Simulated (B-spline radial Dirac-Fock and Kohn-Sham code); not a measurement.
# Relativistic shifts of the levels of Np⁶⁴⁺

System: Np⁶⁴⁺, configuration [Ar] 3d10 4s1.

Both columns are ΔSCF binding energies of the configuration average from a radial B-spline solver: non-relativistic Hartree-Fock with a point nucleus, and Dirac-Fock with a finite nucleus and the Coulomb interaction alone, averaged over the two j levels with weights 2j+1.

```csv
shell,Hartree-Fock (eV),Dirac-Fock (eV),shift (eV),shift (%)
1s,107378.3,123596.3,+16217.97,+15.10
2s,22037.0,26602.6,+4565.62,+20.72
2p,21449.5,23086.6,+1637.04,+7.63
3p,8034.9,8575.2,+540.33,+6.72
3d,7543.7,7589.8,+46.10,+0.61
4s,4269.9,4753.4,+483.55,+11.32
```

Relativity binds 1s, 2s, 2p, 3p, 3d, 4s more strongly, among those listed most of all 2s in relative terms.

Values without a named source are computed, but for edge energies of neutral atoms, which are taken from tables.
